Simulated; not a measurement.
An input meant for [Gd(H2O)6]3+ (GdO₆H₁₂³⁺) (charge 3, octet).

```yaml
crystal:
  periodic: [false, false, false]
  atoms:
    - {symbol: Gd, position_ang: [-0.000729, -0.000758, -0.000630]}
    - {symbol: O, position_ang: [0.174136, 0.189067, 2.342608]}
    - {symbol: H, position_ang: [0.157809, 1.009876, 2.889762]}
    - {symbol: H, position_ang: [0.282653, -0.534321, 3.004679]}
    - {symbol: O, position_ang: [-0.167477, -0.189073, -2.344694]}
    - {symbol: H, position_ang: [-0.270920, 0.535183, -3.006633]}
    - {symbol: H, position_ang: [-0.149831, -1.009667, -2.892167]}
    - {symbol: O, position_ang: [2.343312, 0.169668, -0.183531]}
    - {symbol: H, position_ang: [3.003505, 0.274369, 0.542111]}
    - {symbol: H, position_ang: [2.892462, 0.153083, -1.003003]}
    - {symbol: O, position_ang: [-2.345368, -0.169316, 0.179554]}
    - {symbol: H, position_ang: [-2.895928, -0.149538, 0.998023]}
    - {symbol: H, position_ang: [-3.004688, -0.274571, -0.546817]}
    - {symbol: O, position_ang: [-0.187677, 2.342623, -0.177342]}
    - {symbol: H, position_ang: [-1.008536, 2.889717, -0.161083]}
    - {symbol: H, position_ang: [0.536020, 3.004426, -0.285282]}
    - {symbol: O, position_ang: [0.182335, -2.343922, 0.182979]}
    - {symbol: H, position_ang: [-0.543044, -3.003885, 0.291028]}
    - {symbol: H, position_ang: [1.001965, -2.892982, 0.170438]}
basis:
  gaussian: {orbitals: def2-mTZVPP}
total_charge: 3
magnetization: {spin_polarized: true, initial_magnetization: 11}
hamiltonian: {xc: {name: B97M-V}}
scf: {lower_state_search: off}
output: {forces: true}
```

```sh
$ dft run in.yaml --threads 4 --pin off --events-out ev --progress --plain --max-ram 6963MiB
```

Shortened log:

```
Functional definition: B97M-V
basis functions trapped inside cores are left out: 1
2311 factors; their error is unknown
mean field evaluation 1: about -33211.3339 eV, gradient 1.2e2 eV
mean field evaluation 2: about -32303.2949 eV, gradient 4.8e2 eV
mean field evaluation 4: about -32460.9631 eV, gradient 6.7e2 eV
mean field evaluation 8: about -33259.6094 eV, gradient 4.0e0 eV
mean field evaluation 16: about -33261.0166 eV, gradient 2.9e-1 eV
mean field -33261.01815237 eV, -1222.3198719718 hartree, gradient 2.4e-6 eV, S^2 35.763329; 0 other end points of the search recorded, 0 dependent functions left out
reference -33261.01835969 eV, -1222.3198795906 hartree; 52, 41 occupied and 220, 231 virtual orbitals, 2311 factors
Total energy: -33261.01835969 eV, -1222.3198795906 hartree
Atom 0 at    -0.000729    -0.000758    -0.000630 Å, force    -0.006666    -0.001011     0.000073 eV/Å
Atom 1 at     0.174136     0.189067     2.342608 Å, force     0.059879     0.106800     1.370239 eV/Å
Atom 2 at     0.157809     1.009876     2.889762 Å, force     0.001535    -0.051844    -0.098672 eV/Å
Atom 3 at     0.282653    -0.534321     3.004679 Å, force     0.012017     0.033217    -0.098179 eV/Å
Atom 4 at    -0.167477    -0.189073    -2.344694 Å, force    -0.052057    -0.105791    -1.367281 eV/Å
Atom 5 at    -0.270920     0.535183    -3.006633 Å, force    -0.012595    -0.034277     0.096402 eV/Å
Atom 6 at    -0.149831    -1.009667    -2.892167 Å, force    -0.005192     0.052951     0.097733 eV/Å
Atom 7 at     2.343312     0.169668    -0.183531 Å, force     2.004615     0.112444    -0.153671 eV/Å
Atom 8 at     3.003505     0.274369     0.542111 Å, force     0.113722     0.026945     0.223291 eV/Å
Atom 9 at     2.892462     0.153083    -1.003003 Å, force     0.077208     0.009300    -0.239084 eV/Å
Atom 10 at    -2.345368    -0.169316     0.179554 Å, force    -2.004282    -0.111376     0.149676 eV/Å
Atom 11 at    -2.895928    -0.149538     0.998023 Å, force    -0.076020    -0.006271     0.238599 eV/Å
Atom 12 at    -3.004688    -0.274571    -0.546817 Å, force    -0.111515    -0.030717    -0.222987 eV/Å
Atom 13 at    -0.187677     2.342623    -0.177342 Å, force    -0.120992     1.472562    -0.143820 eV/Å
Atom 14 at    -1.008536     2.889717    -0.161083 Å, force    -0.138327     0.050141     0.027541 eV/Å
Atom 15 at     0.536020     3.004426    -0.285282 Å, force     0.132376     0.068276    -0.018696 eV/Å
Atom 16 at     0.182335    -2.343922     0.182979 Å, force     0.120499    -1.475946     0.149027 eV/Å
Atom 17 at    -0.543044    -3.003885     0.291028 Å, force    -0.132307    -0.066352     0.017039 eV/Å
Atom 18 at     1.001965    -2.892982     0.170438 Å, force     0.138102    -0.049051    -0.027230 eV/Å
Dipole moment:     0.000835     0.000627     0.000714 e Å
Checks for a lower state left out: stability, starts, cluster_reference, orbital_swaps, neighbouring_geometries, increment
```

In this input the spin is set far too high (11 unpaired electrons typed, 7 in the octet as meant). Self-consistency was reached. The result belongs to that input, not to the species as meant.

In the def2 sets Gd takes a core potential; there is no spin–orbit coupling.

Time and hardware: the calculation behind this (19 atoms in its input) took 72 s on 4 threads of Arm Neoverse V1. The host was shared with other jobs. The program was a development build.
